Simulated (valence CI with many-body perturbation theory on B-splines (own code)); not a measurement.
**Th49+ in brief**

Level of theory: relativistic CI+MBPT: five valence electrons over a frozen Dirac-Fock core [Kr], a basis of 7 s, 7 p, 8 d, 6 f, 4 g, 1 h functions for each j, with the one-electron correlation potential Σ1 (screened to all orders), the two-electron term Σ2, the three-electron term Σ3, Breit, model QED; selected single and double excitations, second order for the rest, scaled by the run's own slope (own B-spline code, finite nucleus).

The last digits are not significant, and no measured levels were compared; by estimate large intervals hold to a few tenths of a per cent, small ones and those within an open d or f shell to about a per cent. Excitations out of the core, of the other parity, are not computed and may begin above about 177 eV (a cautious bound); beyond it only levels of the ground parity were kept, without lifetimes.

Levels are named by their leading jj configuration (3d3/2^4 stands for four electrons in 3d with j = 3/2), which in mixed levels can hold well under half, so a name can repeat and another be missing.

Rates and lifetimes use the calculated energies. Strong lines usually hold to 10 to 20 %, long lifetimes can be off by a factor of two.

Q: What is the ground level?

A: (4d3/2^4 4d5/2) J=5/2, composition 27 % 4d5 2D + 23 % 4d5 4P + 19 % 4d5 2F, g = 1.251.

Q: How well does LS coupling describe the low levels?

A: Among the lowest 20 levels the leading LS term, summed over configurations, holds 49 % on average. For single configurations the figures are 49 % in LS and 98 % in jj coupling. Terms mix most in the J = 5/2 level at 0 cm⁻¹, where the leading one holds 27 %.

Q: What is the ionisation energy?

A: 2739.1 eV; NIST lists 2737 ± 4 eV (theoretical).

The calculation behind this took 7 min (wall time) on one thread of Intel Xeon at 2.3 GHz. The host was shared with other jobs.
